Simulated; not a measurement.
Basis-set extrapolation for CH7N2Si (`C[Si](N)N`) radical (PBE0-D4/def2-TZVP geometry, frozen core). Multiplicity 2, UHF reference.

```
                      def2-TZVPP   def2-QZVPP
                 HF  -439.887818  -439.905264
    MP2 correlation    -0.711823    -0.762636
CCSD(T) correlation    -0.778200      not run
```

Energies in hartree. Use E(X) = E(∞) + A·exp(−7.88·√X) for Hartree–Fock and E(X) = E(∞) + B·X^(−2.97) for correlation, with X = 3 and 4, and add CCSD(T) minus MP2 of the smaller set to the MP2 limit.

**Question.** What is the CCSD(T) energy at the basis-set limit?

**Answer.** HF limit: -439.905264 + (-0.017446) × 0.13774 = -439.90767. MP2 limit: -0.762636 + (-0.050813) × 0.74074 = -0.80028. Higher-order term: -0.778200 − (-0.711823) = -0.06638. Total: -440.77433 hartree, 2.95 eV below CCSD(T)/def2-TZVPP.

Wall-clock times of runs on this molecule (11 atoms): PBE0-D4/def2-TZVPP single point, 4.1 s; CCSD(T)/def2-TZVPP single point, 16 min. They ran on 4 threads of Arm Neoverse V2. The hosts were shared, and the program was a development build.
